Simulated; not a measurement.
`FC1O[SiH2]1`, 7 atoms. Total charge 0; spin multiplicity 1. All runs use 2 threads of an Arm Neoverse V1 on a shared host. Correlated methods freeze the cores. Open-shell runs search over several starts.

Question: How many basis functions does each run have, and how long does it take? UKS B3LYP-D4/def2-TZVPP energy of the cation; RKS PBE0-D4/def2-SVP energy; RKS PBE0-D4/def2-TZVP relaxation (7 steps); UKS ωB97X-V/def2-TZVPP energy of the cation; RKS BHLYP-D4/def2-TZVPP energy; RKS ωB97M-V/def2-SVP energy; RKS PBE0-D4/def2-QZVPP energy; RHF-CCSD(T)/def2-TZVPP energy; RKS PBE0-D4/def2-TZVP frequencies; UKS PBE0-D4/def2-TZVPP energy of the cation; RKS PBE-QIDH (frozen core)/def2-TZVPP energy; direct RPA on PBE orbitals/def2-TZVPP energy. (Estimate.)

Answer: The calculation gave: Other jobs shared the machine, so times are rough.

```json
{"level": "RKS PBE0-D4/def2-SVP", "job": "energy", "functions": "75", "wall time": "0.9 s", "peak host memory (GiB)": "0.34"}
{"level": "RKS BHLYP-D4/def2-TZVPP", "job": "energy", "functions": "177", "wall time": "2.4 s", "peak host memory (GiB)": "0.34"}
{"level": "RKS ωB97M-V/def2-SVP", "job": "energy", "functions": "75", "wall time": "3.8 s", "peak host memory (GiB)": "0.34"}
{"level": "direct RPA on PBE orbitals/def2-TZVPP", "job": "energy", "functions": "177", "wall time": "3.8 s", "peak host memory (GiB)": "0.34"}
{"level": "RKS PBE-QIDH (frozen core)/def2-TZVPP", "job": "energy", "functions": "177", "wall time": "4.3 s", "peak host memory (GiB)": "0.34"}
{"level": "UKS PBE0-D4/def2-TZVPP", "job": "energy of the cation", "functions": "177", "wall time": "5.5 s", "peak host memory (GiB)": "0.41"}
{"level": "UKS B3LYP-D4/def2-TZVPP", "job": "energy of the cation", "functions": "177", "wall time": "6 s", "peak host memory (GiB)": "0.41"}
{"level": "RKS PBE0-D4/def2-QZVPP", "job": "energy", "functions": "331", "wall time": "6 s", "peak host memory (GiB)": "0.76"}
{"level": "UKS ωB97X-V/def2-TZVPP", "job": "energy of the cation", "functions": "177", "wall time": "17 s", "peak host memory (GiB)": "0.56"}
{"level": "RKS PBE0-D4/def2-TZVP", "job": "relaxation (7 steps)", "functions": "148", "wall time": "21 s", "peak host memory (GiB)": "0.28"}
{"level": "RHF-CCSD(T)/def2-TZVPP", "job": "energy", "functions": "177", "wall time": "45 s", "peak host memory (GiB)": "1.7"}
{"level": "RKS PBE0-D4/def2-TZVP", "job": "frequencies", "functions": "148", "wall time": "78 s", "peak host memory (GiB)": "0.34"}
```

B3LYP here is the variant with VWN-RPA as its local correlation; programs differ in this.
